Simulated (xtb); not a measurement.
CH$_{3}$S, charge -1, singlet, geometry from GFN2-xTB (a state made from the parent by changing its charge), atoms displaced at random by about 0.1 Å a coordinate. Base run: xtb with GFN2-xTB.

Input for xtb:
```
$ xtb mol.xyz --gfn 2 --chrg -1 --opt --json

# file mol.xyz
5

C     -1.09912670    -0.00134650    -0.03586034
S      0.68396647     0.12759328    -0.01297168
H     -1.48356614    -0.48708064    -0.67080315
H     -1.39106646    -0.37147047     0.98473265
H     -1.47352809     1.07505227    -0.21164289
```

Variants of this job, named by their change:

| change | ΔE vs base (kcal/mol) | optimiser steps |
|---|---|---|
| base | 0.000 | 6 |
| opt level = tight | 0.000 | 7 |
| opt level = lax | 0.001 | 5 |
| engine = lbfgs | 0.000 | - |
| opt level = vtight | 0.000 | 8 |
| opt level = loose | 0.001 | 5 |
| engine = inertial | 0.001 | - |
| alpb = hexane | -40.57 | 7 |
| opt level = extreme | 0.000 | 9 |
| opt level = sloppy | 0.001 | 5 |
